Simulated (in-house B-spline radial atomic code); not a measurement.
# Response and correlation of Rg⁹³⁺

Closed shell [Ne] 3s2 3p6. Computed with a B-spline radial code for spherical atoms: Dirac-Hartree-Fock, relativistic RPA (time-dependent Dirac-Hartree-Fock) for the response and second-order many-body perturbation theory for correlation, no-pair Dirac-Coulomb Hamiltonian, finite nucleus.

The configuration is carried over from the isoelectronic series.

Command:
```bash
python run_mb.py task.json out
```
Settings (nuclear radius in fm, box in bohr, cutoff in hartree):
```
basis_form          2
Z                   111
core_configuration  [Ne] 3s2 3p6
rms_radius          6.05221
mass_number         282
speed_of_light      137.036
box_radius          1.188
lmax                7
intervals           53
virtual_cutoff      308025.0
```

Time taken, with all properties: 2.1 s on 1 thread of Intel(R) Xeon(R) 6975P-C (shared host).

```tsv
multipole (bohr³, bohr⁵, bohr⁷)	uncoupled	coupled RPA
dipole	0.0005564	0.00056164
quadrupole	2.8246e-06	2.8744e-06
octupole	1.0441e-07	?
```

Problem. What is the coupled octupole polarisability?

Solution. 1.2582e-07 atomic units, +21 % against the uncoupled value.

Problem. Which subshells carry the dipole polarisability?

Solution. 3p3/2 88.7 %, 3p1/2 9.9 %, 3s1/2 0.7 %.

Problem. What does the dipole shielding factor come to?

Solution. The dipole shielding factor is 0.163, against the exact N/Z = 18/111 = 0.162 of the non-relativistic theorem.

Dipole polarisability at imaginary frequency:

```csv
u (Eh),α(iu) (bohr³)
0,0.0005616
45.6,0.000274
137,0.0001051
273,5.203e-05
456,2.815e-05
911,1.081e-05
1820,3.58e-06
4560,6.827e-07
```

Problem. What dispersion coefficients follow for two such ions (the dispersion part alone)?

Solution. C6 = (3/π)∫α(iu)²du = 1.18e-05 hartree·bohr⁶ and C8 = 5.759e-07 hartree·bohr⁸.

Lowest J = 1 odd-parity excitations:

| energy (eV) | oscillator strength | leading channel | weight |
| --- | --- | --- | --- |
| 437.78 | 0.0148 | 3p3/2 → d3/2 | 0.996 |
| 1015.9 | 0.529 | 3p3/2 → d5/2 | 0.995 |
| 3302.4 | 0.931 | 3p1/2 → d3/2 | 1.0 |
| 5645.6 | 0.608 | 3p3/2 → s1/2 | 1.0 |
| 7093.5 | 0.167 | 3p3/2 → d3/2 | 0.998 |
| 7306.5 | 1.59 | 3p3/2 → d5/2 | 0.999 |
| 8463.8 | 0.064 | 3p1/2 → s1/2 | 0.999 |
| 9033.7 | 0.28 | 3s1/2 → p1/2 | 0.999 |

Second-order correlation energy by the highest angular momentum of the excited pair (hartree): s -0.05492, p -0.2858, d -0.6729, f -0.1377, g -0.05139, h -0.01864, i -0.00839, k -0.004282.

Problem. What is the second-order correlation energy at the partial-wave limit?

Solution. The listed waves sum to -1.234 hartree; extrapolating the increments as (l + 1/2)⁻⁴ gives -1.2428 hartree, -1.88 eV per electron.
